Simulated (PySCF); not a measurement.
Input for PySCF:
```python
from pyscf import gto, scf, dft

mol = gto.Mole()
mol.atom = '''
    B     0.981063   -1.059920   -0.049900
    N     1.374944    0.290614    0.182281
    B     0.392448    1.284447    0.309574
    N    -0.965065    1.036226    0.055116
    B    -1.402100   -0.300558   -0.179410
    N    -0.387553   -1.270967   -0.320619
    H     1.789192   -1.906455   -0.030507
    H     2.355202    0.487961    0.327132
    H     0.700487    2.328946    0.765496
    H    -1.660249    1.767430    0.108917
    H    -2.547681   -0.524569   -0.266189
    H    -0.650292   -2.164271   -0.723612
'''
mol.basis = '6-31g'
mol.charge = 1
mol.spin = 5
mol.verbose = 4
mol.build()

mf = dft.UKS(mol)
mf.xc = 'pbe0'
mf.kernel()
```

Q: What nuclear repulsion energy does PBE0/6-31G run with PySCF give?

A: 200.0178 Eh

Q: Estimate the HOMO energy that PBE0/6-31G returns for this input.

A: -7.76 eV

Q: What total energy does PBE0/6-31G give?

A: -241.4445 Eh

Q: What is the computed number of basis functions (PBE0/6-31G)?

A: 66

Q: Give the Mulliken (on the basis functions themselves) charges in atom order at the level PBE0/6-31G.

A: B1 0.29, N2 -0.55, B3 0.24, N4 -0.55, B5 0.29, N6 -0.56, H7 0.14, H8 0.43, H9 0.25, H10 0.43, H11 0.14, H12 0.44

These values belong to the state on which the SCF converged, which isn't shown to be the lowest.
